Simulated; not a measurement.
Reactions of C3H4S (`CC#CS`).

Program: an electronic-structure code. Geometries: PBE0-D4/def2-TZVP. ΔE: electronic, gas phase. CCSD(T)/CBS is the MP2 limit (def2-TZVPP, def2-QZVPP) plus CCSD(T) − MP2 in def2-TZVPP, frozen cores. This one scheme is used for every species, atoms too. Open shells (•) are unrestricted, without spin–orbit coupling. Spin–orbit coupling would lower the free atoms: a little for C, S. Bonds to Ge are less sure, by a few kJ/mol each and by 10 to 20 or more in all where they break to atoms, as the def2 sets lack core-valence functions. Scalar relativity is left out up to krypton. Each species was taken in one conformer, which may not be the lowest.

(1) Order these by ΔE at CCSD(T)/CBS, lowest first. (Best estimate.)
A. `CC#CS` + `NC[SiH2]Cl` → `CNC[SiH2]Cl` + `C#CS`
B. `CC#CS` + H–F → `FC#CS` + CH₄
C. `CC#CS` → `SC1=CC1`
D. `CC#CS` + `OC=S` → `CC#COC=S` + H₂S
E. `CC#CS` → 3 C• + 4 H• + S•
F. `CC#CS` + `[SH][GeH3]` → `CC#C[S][GeH3]` + H₂S
G. `CC#CS` + `BO` → `BOC#CS` + CH₄
H. `CC#CS` → `C#CCS`

Largest T1 diagnostic: 0.018, for `OC=S`.

Answers

(1) F (-1.9 kcal/mol), H (+4.9 kcal/mol), A (+13.2 kcal/mol), D (+17.1 kcal/mol), C (+19.3 kcal/mol), G (+21.7 kcal/mol), B (+30.5 kcal/mol), E (+761.7 kcal/mol).

Wall times of runs on species here (2 to 13 atoms): PBE0-D4/def2-TZVPP single point (16 runs), 0.15 to 5 s each on 2 to 4 threads; PBE0-D4/def2-TZVP vibrational analysis (13 runs), 1.2 s to 2.6 min each on 2 threads. They ran on various AMD EPYC, Arm Neoverse and Intel Xeon processors (where recorded). Some hosts were shared, so the times are rough. The program was a development build.
